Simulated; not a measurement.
Values are calculated unless marked as measured or tabulated.
All-electron atom: Po in [Hg] 6p4.

Level of theory: scalar-relativistic Kohn-Sham, PBE, spin-polarised, spherical densities, point nucleus; open shells are filled with parallel spins first (spin-orbit coupling, left out, can overturn this in heavy ions) (a radial shooting solver on a logarithmic mesh with Libxc functionals).

Energy parts (eV):
total: -603895.14
kinetic: 687807.50
electron-nucleus: -1511736.36
Hartree: 230994.98
exchange-correlation: -10961.26

Orbitals (lengths in bohr, moments of r in powers of bohr; <r^-3> diverges for s and p1/2; r(90%) holds 90 % of the orbital's charge):
1s up: occ. 1; eigenvalue (eV) -93290.49; <r^4> 3.128e-07; <r^2> 0.0003351; r(90%) 0.0285
1s down: occ. 1; eigenvalue (eV) -93290.46; <r^4> 3.128e-07; <r^2> 0.0003351; r(90%) 0.0285
2s up: occ. 1; eigenvalue (eV) -16836.88; <r^4> 0.00004470; <r^2> 0.005070; r(90%) 0.102
2s down: occ. 1; eigenvalue (eV) -16836.87; <r^4> 0.00004470; <r^2> 0.005070; r(90%) 0.102
2p up: occ. 3; eigenvalue (eV) -14357.09; <r^4> 0.00003777; <r^-3> 32590; <r^2> 0.004359; r(90%) 0.0974
2p down: occ. 3; eigenvalue (eV) -14357.07; <r^4> 0.00003777; <r^-3> 32590; <r^2> 0.004359; r(90%) 0.0974
3s up: occ. 1; eigenvalue (eV) -4086.253; <r^4> 0.001597; <r^2> 0.03256; r(90%) 0.247
3s down: occ. 1; eigenvalue (eV) -4086.236; <r^4> 0.001597; <r^2> 0.03256; r(90%) 0.247
3p up: occ. 3; eigenvalue (eV) -3380.536; <r^4> 0.001805; <r^-3> 7630; <r^2> 0.03395; r(90%) 0.256
3p down: occ. 3; eigenvalue (eV) -3380.517; <r^4> 0.001805; <r^-3> 7630; <r^2> 0.03395; r(90%) 0.256
3d up: occ. 5; eigenvalue (eV) -2684.043; <r^4> 0.001386; <r^-3> 911.2; <r^2> 0.02815; r(90%) 0.240
3d down: occ. 5; eigenvalue (eV) -2684.026; <r^4> 0.001386; <r^-3> 911.2; <r^2> 0.02815; r(90%) 0.240
4s up: occ. 1; eigenvalue (eV) -950.3028; <r^4> 0.03428; <r^2> 0.1544; r(90%) 0.530
4s down: occ. 1; eigenvalue (eV) -950.2745; <r^4> 0.03428; <r^2> 0.1544; r(90%) 0.530
4p up: occ. 3; eigenvalue (eV) -719.2091; <r^4> 0.04633; <r^-3> 1902; <r^2> 0.1775; r(90%) 0.572
4p down: occ. 3; eigenvalue (eV) -719.1788; <r^4> 0.04632; <r^-3> 1902; <r^2> 0.1775; r(90%) 0.572
4d up: occ. 5; eigenvalue (eV) -458.8473; <r^4> 0.06128; <r^-3> 202.3; <r^2> 0.1979; r(90%) 0.616
4d down: occ. 5; eigenvalue (eV) -458.8130; <r^4> 0.06127; <r^-3> 202.3; <r^2> 0.1979; r(90%) 0.616
4f up: occ. 7; eigenvalue (eV) -173.0509; <r^4> 0.09148; <r^-3> 42.11; <r^2> 0.2190; r(90%) 0.677
4f down: occ. 7; eigenvalue (eV) -173.0119; <r^4> 0.09144; <r^-3> 42.12; <r^2> 0.2190; r(90%) 0.677
5s up: occ. 1; eigenvalue (eV) -171.8544; <r^4> 0.7671; <r^2> 0.7329; r(90%) 1.15
5s down: occ. 1; eigenvalue (eV) -171.7716; <r^4> 0.7667; <r^2> 0.7329; r(90%) 1.15
5p up: occ. 3; eigenvalue (eV) -106.1327; <r^4> 1.343; <r^-3> 374.9; <r^2> 0.9551; r(90%) 1.32
5p down: occ. 3; eigenvalue (eV) -106.0528; <r^4> 1.337; <r^-3> 374.9; <r^2> 0.9540; r(90%) 1.32
5d up: occ. 5; eigenvalue (eV) -33.2372; <r^4> 4.258; <r^-3> 27.36; <r^2> 1.600; r(90%) 1.76
5d down: occ. 5; eigenvalue (eV) -33.0296; <r^4> 4.123; <r^-3> 27.58; <r^2> 1.581; r(90%) 1.75
6s up: occ. 1; eigenvalue (eV) -17.3272; <r^4> 35.28; <r^2> 4.802; r(90%) 3.00
6s down: occ. 1; eigenvalue (eV) -16.2848; <r^4> 34.67; <r^2> 4.740; r(90%) 2.98
6p up: occ. 3; eigenvalue (eV) -6.1070; <r^4> 136.6; <r^-3> 32.49; <r^2> 9.017; r(90%) 4.20
6p down: occ. 1; eigenvalue (eV) -4.9189; <r^4> 157.6; <r^-3> 32.12; <r^2> 9.480; r(90%) 4.34

The highest occupied level is 6p down at -4.919 eV. The density falls to 0.001 e/bohr^3 at r = 4.72 bohr. Summed over all electrons, <r^2> = 76.18 bohr^2, which gives a Langevin (diamagnetic) susceptibility term of -60.3 x 10^-6 cm^3/mol. For comparison, the ionisation energy in NIST's Atomic Spectra Database is 8.418 eV (measured). In exact Kohn-Sham theory the highest level is minus the ionisation energy, but local and semilocal functionals leave it too shallow, through self-interaction and a potential that decays too fast; potentials with the right tail come closer.

Time and hardware: the calculation behind this took 0.38 s of wall time on one thread (processor not recorded).
